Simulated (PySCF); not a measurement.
## Spinor energies of Es⁶⁹⁺ (einsteinium, charge +69)

Start: [Ar] 3d10 4s2. Calculated with PySCF 2.14 in an uncontracted even-tempered set (15 s from 14 bohr⁻², ratio 2.8; 14 p from 18 bohr⁻², ratio 2.8; 8 d from 32 bohr⁻², ratio 2.8; 4 f from 71 bohr⁻², ratio 3): generalised Hartree-Fock with the X2C-1e Hamiltonian and a Gaussian nucleus; one run each with spin-orbit coupling (SO) switched off, then screened by Boettger's factors.

```tsv
spinor shell	electrons	ε, spin-free (eV)	ε, screened SO (eV)	weight of nominal j (screened SO)	rms radius, screened SO (bohr)
1s1/2	2	-144014.3	-143894.7	1.000	0.0136
2s1/2	2	-31577.2	-31541.2	1.000	0.0550
2p1/2	2	-26465.5	-30646.0	1.000	0.0458
3s1/2	2	-11376.2	-11366.2	1.000	0.140
3p1/2	2	-9944.9	-10973.5	1.000	0.131
3p3/2	4	-9944.9	-9592.0	1.000	0.150
3d3/2	4	-8858.3	-9020.7	1.000	0.129
3d5/2	6	-8858.3	-8748.6	1.000	0.134
4s1/2	2	-5565.9	-5563.6	1.000	0.287
```

Question: Where does 2p3/2 lie, and what is the 2p spin-orbit splitting (screened SO)?

Answer: At -25074.6 eV, 5571.4 eV above 2p1/2.

```tsv
quantity	spin-free	screened SO
E (hartree)	-29377.28360	-29513.26524
M_J	0	0
⟨J²⟩	0.000	0.000
⟨L²⟩	0.000	0.244
⟨S²⟩	0.000	0.244
```

Breit and QED terms are absent; they matter most for the inner s and p1/2 levels.

Densities and radii are taken from the X2C orbitals without a picture-change correction, which distorts them close to the nucleus.

Without spin-orbit coupling the j labels of p, d and f shells carry no meaning; the spin-free column gives the mean over the occupied spinors of each nl shell.
